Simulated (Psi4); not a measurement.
CH6FInO (SMILES CO.[F][InH2]), singlet, at a GFN2-xTB geometry (such geometries of metal compounds can be far from the true shape) (core potentials on In). Base run: CAM-B3LYP/def2-SV(P) run with Psi4.

Psi4 was given this input:
```
memory 2 GB

molecule mol {
0 1
In    0.630619   -0.028845    0.337834
H     0.546668   -1.653148    0.764229
H     1.938120    0.925316   -0.104364
F    -0.884582    1.035183    1.058902
C    -1.849760   -0.904592   -1.485766
O    -0.849043    0.107514   -1.527608
H    -2.218030   -1.059003   -0.466088
H    -1.388988   -1.826098   -1.841788
H    -2.680351   -0.633997   -2.143163
H    -1.245583    0.911130   -1.157326
}

set {
  basis def2-sv(p)
  reference rks
}

energy('cam-b3lyp')
print_variables()
```

The job was repeated with other settings on one machine. Differences are taken from the largest basis of the def2 family in the series, which isn't the basis-set limit (def2-TZVP: -406.937647 Eh). The cheapest run took roughly 12 core-seconds.

```tsv
setting	basis functions	cost, times the cheapest (rough)	difference in total energy (mEh)
def2-SV(P)	80	1	300.67
def2-SVP	98	2	281.62
def2-TZVP	179	3	reference
```

Times come from a shared machine, hold the start-up and are rough. Total energies converge more slowly with the basis than energy differences do.
